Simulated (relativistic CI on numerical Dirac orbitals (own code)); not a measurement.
## Mc83+: sensitivity of the levels to the model

Base calculation: Dirac-Coulomb-Breit CI, separate exchange-only KLI orbitals for each configuration, model QED (radiative potential, 1s self-energy scaled to tabulated hydrogen-like ionisation energies up to Z = 110 and extrapolated), unscaled Slater integrals.

Configurations in the expansion (outside the closed core [Ar] 3d10): 4s²4p², 4s²4p4d, 4s4p³, 4s²4d², 4s²4p4f, 4p⁴, 4s4p²4d, 4s²4f², 4s4p²4f, 4s²4d4f, 4p²4d², 4s4p4d², 4p²4f², 4p³4d, 4s4p4d4f, 4p³4f. Levels of other configurations are missing.

Variants: (1) Breit term removed. Shifts of the energy above 4s²4p² ³P0, in eV, for the lowest level and the first level of each name with at least 55 % of one term (blank where a level changes its place among those of its configuration and J or its character, or is not in the variant):

```csv
Level,Base,Δ(1)
4s²4p² ³P0,0.00,0.00
4s²4p² ³P1,1114.54,+11.16
4s²4p² ¹D2,1121.49,+11.44
4s²4p4d ³F°2,1420.71,+12.82
4s²4p4f ³G3,1953.87,+17.29
4s²4p² ³P2,2243.23,+22.20
4s²4p² ¹S0,2260.05,+21.85
4s4p³ ³D°3,2454.29,+15.55
4s4p³ ³P°0,2463.07,+14.89
4s4p³ ¹D°2,2480.71,+15.69
4s²4p4d ³P°0,2571.24,+23.03
4p⁴ ³P2,2697.23,+8.65
4s4p²4d ⁵D0,2737.97,+15.28
4s²4p4d ³F°4,2741.12,+26.73
4s²4p4d ³D°3,2772.99,+26.56
4s4p²4d ³F2,2773.87,+16.78
4s²4p4d ¹P°1,2779.83,+26.13
4s4p²4d ³P0,2815.63,+16.48
4s²4d² ³F2,2892.37,+24.71
4s²4d² ³P0,2910.68,+24.17
4s4p²4d ³G5,2948.04,+20.21
```

At this charge energies of transitions that change n are usually good to better than 1 %, and those within a shell (Δn = 0) to a few per cent.

Ionisation energy from the two ground configurations alone: base 8302.13 eV; Breit term removed 8323.02 eV.

LS names give the leading component of a level, which can be under half, so a name can repeat, a term be missing and a line seem to break the LS rules.

Timing: of two timed runs behind this, the shorter needed 1.1 s of wall time and the longer 1.6 s, on one thread (processor not recorded).
